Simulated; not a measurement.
The first iterations of a band of CH₄Cl₂FIn (9 atoms, charge 0, multiplicity 1).

These are results of RKS CAM-B3LYP-D4/def2-SVP, not measurements.

```yaml
movable_images: 5
climbing_image: yes
spring: 5.0 eV/Å²
optimiser: quadratic models (default)
start_path: through a guess of the saddle point
force_threshold: 0.05 eV/Å
iteration_limit: 60
end_points: relaxed
```

Image 0:

```xyz
9
Properties=species:S:1:pos:R:3
In 0.150 -0.168 0.592
C 0.112 0.506 2.610
H -0.885 0.328 3.031
H 0.867 -0.045 3.185
H 0.343 1.579 2.638
Cl 1.880 -0.023 -0.974
Cl -1.908 -0.716 -0.559
F -0.121 -2.526 0.690
H -0.909 -2.401 0.158
```

Image 6:

```xyz
9
Properties=species:S:1:pos:R:3
In -0.124 -0.769 -0.259
C 0.010 -0.105 2.540
H -0.993 0.268 2.290
H 0.169 0.023 3.620
H 0.787 0.480 2.022
Cl 1.744 0.413 -0.946
Cl -2.284 -0.005 -0.584
F 0.119 -2.591 0.369
H 0.100 -1.181 2.319
```

| iteration | highest image above the first end (eV) | largest band force component (eV/Å) |
| --- | --- | --- |
| 1 | 7.908 | 55.580 |
| 2 | 2.414 | 19.385 |
| 3 | 1.578 | 11.684 |
| 4 | 0.958 | 4.062 |
| 5 | 0.755 | 1.445 |

Problem. Does the band converge within its limit, and where does its top end?

Solution. It converged. It ended after 15 iterations with the highest image 1.089 eV above the first end. The profile has 2 maxima (images 3, 5) with wells between them (image 4): this band takes more than one step, which may be the mechanism or a detour left from its start path. Neighbouring images differ by up to 1.2 eV, so the band resolves the path poorly. A vibrational analysis at the climbing image gives one clearly imaginary mode, 1221i cm⁻¹: a first-order saddle point. The orbitals stay closed-shell, which can raise the energy where a bond breaks towards radicals; this wasn't checked here.

The run took 3 min on 4 threads of Arm Neoverse V2, with other jobs on the host, peak memory 0.34 GiB.
